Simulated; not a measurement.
HfCp*Cl3 (C10H15Cl3Hf). Charge 0, multiplicity 3. Geometry PBE-D4/def2-SVP, that of the neutral singlet.

Cartesian coordinates in Å:
```
Hf -0.085 -1.305 -1.325
C -0.638 -1.535 2.198
C -0.283 -0.608 1.073
C 1.049 -0.276 0.643
C 2.319 -0.874 1.174
C 0.952 0.759 -0.350
C 2.103 1.491 -0.975
C -0.441 1.053 -0.549
C -0.996 2.125 -1.440
C -1.204 0.206 0.328
C -2.695 0.221 0.489
H -0.658 -0.976 3.159
H 0.092 -2.359 2.302
H -1.635 -1.995 2.058
H 3.129 -0.851 0.419
H 2.178 -1.928 1.485
H 2.678 -0.313 2.066
H 1.850 1.882 -1.979
H 2.392 2.360 -0.344
H 2.993 0.844 -1.087
H -0.341 2.319 -2.312
H -1.092 3.082 -0.881
H -1.998 1.860 -1.829
H -3.209 0.472 -0.459
H -3.000 0.976 1.247
H -3.083 -0.760 0.830
Cl 1.903 -1.436 -2.626
Cl -1.875 -0.934 -2.851
Cl -0.407 -3.499 -0.464
```

In the def2 sets Hf takes a core potential; there is no spin–orbit coupling. At PBE-D4/def2-SVP the gap within one spin of the charge 0 triplet nearly closes, so an electron or hole may be smeared out by delocalisation error. At PBE0-D4/def2-SVP a singlet of charge 0 lies 4.06 eV below the triplet at the same geometry.

(1) Estimate the α-spin orbital energies around the gap (eV) with PBE-D4/def2-SVP, r2SCAN-D4/def2-SVP, PBE0-D4/def2-SVP.

Results:

(1) 
```tsv
orbital	PBE-D4/def2-SVP	r2SCAN-D4/def2-SVP	PBE0-D4/def2-SVP
HOMO−5	-7.23	-7.63	-8.59
HOMO−4	-7.06	-7.39	-8.35
HOMO−3	-6.84	-7.20	-8.13
HOMO−2	-6.68	-7.12	-8.03
HOMO−1	-6.25	-6.55	-7.47
HOMO	-2.13	-2.35	-3.07
LUMO	-1.96	-1.91	-1.23
LUMO+1	-1.34	-1.22	-0.46
LUMO+2	-0.27	-0.29	0.38
LUMO+3	-0.21	-0.06	0.51
LUMO+4	-0.15	0.23	0.72
LUMO+5	0.32	0.47	1.08
β HOMO	-5.98	-6.23	-7.14
β LUMO	-5.96	-5.87	-5.39
```

Wall time of the runs with 29 atoms in the input: PBE0-D4/def2-SVP single point, 96 s; PBE-D4/def2-SVP single point, 2.2 min; r2SCAN-D4/def2-SVP single point, 2.3 min. They ran on 4 threads of Arm Neoverse V1. Launch command: `dft run in.yaml --threads 4 --pin off --events-out ev --progress --plain --max-ram 6963MiB`. Each time covers all that its run computed. The hosts were shared with other jobs. The program was a development build.
